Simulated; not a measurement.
Results at the PBE0-D4/def2-TZVP geometry: size of the dipole moment (PBE/def2-TZVPP) 1.32 D; size of the dipole moment (ωB97M-V/def2-TZVPP) 1.48 D; size of the dipole moment (B3LYP/def2-TZVPP) 1.42 D.

Each molecule was computed in one conformer, which needn't be the lowest.

**Question.** Which molecule gave them?
A. `C#[C][Sn]([F])[F]`•
B. `C=[CH][SnH][Cl]`•
C. `F[B]F`•
D. `O[SiH]O[SiH](O)Cl`•

**Answer.** D. The others give `C=[CH][SnH][Cl]`•: 2.60, 2.75, 2.72; `F[B]F`•: 0.14, 0.26, 0.29; `C#[C][Sn]([F])[F]`•: 3.45, 3.71, 3.71.

B3LYP here is the variant with VWN-RPA as its local correlation; programs differ in this.

Wall times of runs on species here: PBE0-D4/def2-TZVP vibrational analysis (3 runs), 7 s to 1.7 min each. They ran on 2 to 4 threads of Arm Neoverse V1 or Arm Neoverse V2 (where recorded). Some shared hosts; development build.
